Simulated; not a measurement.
Tm(fmdH)3 (C3H9N6Tm), 19 atoms. Hardware: 4 threads of Intel Xeon on a shared host.

In the def2 sets Tm takes a core potential; there is no spin–orbit coupling. Correlated methods freeze 13 core orbitals; core or outer-core shells of Tm are correlated, in sets that lack core-valence functions. With an open 4f shell the SCF may have ended on a state above the lowest.

(1) How many basis functions does each of these runs have, and roughly what does it cost? r2SCAN-D4/def2-TZVP, charge 0 triplet, energy and forces, from earlier orbitals; PBE0-D4/def2-SVP, charge 0 triplet, energy with a search over starts; PBE-QIDH/def2-TZVP, charge 0 triplet, energy, from earlier orbitals; HF/def2-TZVP, charge 0 triplet, energy, from earlier orbitals; PBE-D4/def2-SVP, charge 0 triplet, energy, from earlier orbitals; PBE0-D4/def2-SVP, charge 0 triplet, energy, from earlier orbitals; PBE-D4/def2-TZVP, charge 0 triplet, energy and forces, from earlier orbitals; PBE0-D4/def2-TZVP, charge 0 triplet, energy, from earlier orbitals; MP2/def2-SVP, charge 0 triplet, energy, from earlier orbitals; PBE0-D4/def2-SVP, charge 0 triplet, relaxation, 7 steps.

Results:

(1) Other jobs shared the machine, so times can vary by a factor of up to 3.

| run | functions | fitting or Cholesky vectors | wall time | peak host memory (GiB) |
| --- | --- | --- | --- | --- |
| PBE-D4/def2-SVP, charge 0 triplet, energy, from earlier orbitals | 252 | 2684 | 46 s | 1.4 |
| MP2/def2-SVP, charge 0 triplet, energy, from earlier orbitals | 252 | 2344 | 93 s | 1.7 |
| PBE0-D4/def2-SVP, charge 0 triplet, energy, from earlier orbitals | 252 | 2344 | 1.8 min | 1.9 |
| PBE-D4/def2-TZVP, charge 0 triplet, energy and forces, from earlier orbitals | 429 | 2587 | 2.8 min | 3.1 |
| HF/def2-TZVP, charge 0 triplet, energy, from earlier orbitals | 429 | 2846 | 3.6 min | 3.4 |
| PBE0-D4/def2-TZVP, charge 0 triplet, energy, from earlier orbitals | 429 | 2846 | 5.4 min | 3.8 |
| PBE0-D4/def2-SVP, charge 0 triplet, energy with a search over starts | 252 | 2344 | 6.8 min | 2.1 |
| PBE-QIDH/def2-TZVP, charge 0 triplet, energy, from earlier orbitals | 429 | 2846 | 8.9 min | 3.8 |
| r2SCAN-D4/def2-TZVP, charge 0 triplet, energy and forces, from earlier orbitals | 429 | 2587 | 9.3 min | 3.3 |
| PBE0-D4/def2-SVP, charge 0 triplet, relaxation, 7 steps | 252 | 2614 | 13 min | 2 |
